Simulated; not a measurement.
Consider the cleavage of the B–Si bond: `B[SiH2]C=N` + `N=CO` → `BOC=N` + `N=C[SiH3]`.

Gas-phase electronic energies from the program, PBE0-D4/def2-TZVP geometries. CBS: MP2 limit from def2 TZ/QZ plus the TZ coupled-cluster correction, frozen cores. This one scheme is used for every species. DFT in def2-TZVPP. Each species was taken in one conformer, which may not be the lowest.

CCSD(T)/CBS gives -132.4 kJ/mol.

(1) Another level gave -134.8 kJ/mol. Which?
A. HF/def2-TZVPP
B. r2SCANh/def2-TZVPP
C. CCSD/def2-TZVPP
D. BLYP-D4/def2-TZVPP

(2) What do rigid-rotor, harmonic-oscillator terms from PBE0-D4/def2-TZVP frequencies (298.15 K, 1 bar) make of the CCSD(T)/CBS value? (An estimate is asked.)

Largest T1 diagnostic among the species: 0.015.

Results:

(1) C. CCSD/def2-TZVPP -134.8, BLYP-D4 -130.2, HF/def2-TZVPP -144.8, r2SCANh -125.5 kJ/mol.

(2) The program gave: ΔZPE = -2.5 kJ/mol, ΔH = -136.3 kJ/mol, ΔS = -10 J/(mol·K), ΔG = -133.4 kJ/mol.

At CCSD(T), def2-SVP lies −19.6 kJ/mol from the extrapolated value and def2-TZVPP −1.7 kJ/mol. From r2SCAN to r2SCAN0 (25 % exact exchange), in def2-TZVPP and without D4, ΔE moves by −3.7 kJ/mol. Leaving LDA and LC-ωPBE aside and taking each functional with its dispersion term where it has one, the values, not all of them listed here, spread over 24.5 kJ/mol, from CAM-B3LYP-D4 to revPBE-D4. LDA lies −6.6 kJ/mol from PBE without D4.

CCSD(T)/CBS has its own doubt, a few kJ/mol and more with outer-core shells, so smaller differences from it don't rank the levels.

Wall-clock times of runs on species here (6 to 10 atoms): revPBE-D4/def2-TZVPP single point (4 runs), 0.75 to 2 s each; PBE-D4/def2-TZVPP single point (4 runs), 0.9 to 2.6 s each; B3LYP-D4/def2-TZVPP single point (4 runs), 1.1 to 4 s each; PBE0-D4/def2-TZVP vibrational analysis (4 runs), 23 s to 2 min each. They ran on 2 threads of Arm Neoverse V1 or Arm Neoverse V2. The hosts were shared, so the times are rough. The program was a development build.
